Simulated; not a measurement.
Computed with an electronic-structure code on PBE0-D4/def2-TZVP structures; ΔE is electronic, products minus reactants. CCSD(T)/CBS adds triple-zeta CCSD(T) − MP2 to the extrapolated MP2 energy (def2 sets, frozen cores). This one scheme is used for every species. Functionals use def2-TZVPP. For Se outer-core shells are correlated without core-valence functions, which leaves a few kJ/mol of doubt a bond. Scalar relativity is left out up to krypton. Each species was taken in one conformer, which may not be the lowest.

`CC[BH][AlH2]` + H₂Se → `CCB[SeH]` + `[AlH3]`  (cleavage of the B–Al bond)

Problem. Is it downhill or uphill in electronic energy at CCSD(T)/CBS, and by how much? (Estimate.)

Solution. The program gave: Downhill: ΔE = -123.1 kJ/mol.

Problem. What do these levels give: PBE-D4, r2SCAN-D4, ωB97X-V, ωB97M-V, B2PLYP, PBE, HF/def2-TZVPP, SCS-MP2/def2-TZVPP, CCSD/def2-TZVPP, MP2/def2-QZVPP, HF/CBS(def2), MP2/CBS(def2)? (Best estimate.)

Solution. Computed: PBE-D4 -115.7, r2SCAN-D4 -121.1, ωB97X-V -117.0, ωB97M-V -119.8, B2PLYP -123.6, PBE -114.6, HF/def2-TZVPP -118.1, SCS-MP2/def2-TZVPP -129.3, CCSD/def2-TZVPP -120.7, MP2/def2-QZVPP -134.2, HF/CBS(def2) -117.2, MP2/CBS(def2) -134.5 kJ/mol.

Largest T1 diagnostic among the species: 0.011.

In def2-TZVPP, CCSD(T) changes the Hartree–Fock value by −5.0 kJ/mol (the triples alone add −2.5 kJ/mol) and MP2 changes it by −16.4 kJ/mol.

Wall times of runs on species here (3 to 12 atoms): PBE-D4/def2-TZVPP single point (4 runs), 0.4 to 4.1 s each; CCSD(T)/def2-TZVPP single point (4 runs), 0.85 s to 9.8 min each. They ran on 2 to 4 threads of AMD EPYC 7R13 or Arm Neoverse V1 (where recorded). Some hosts were shared, so the times are rough. The program was a development build.
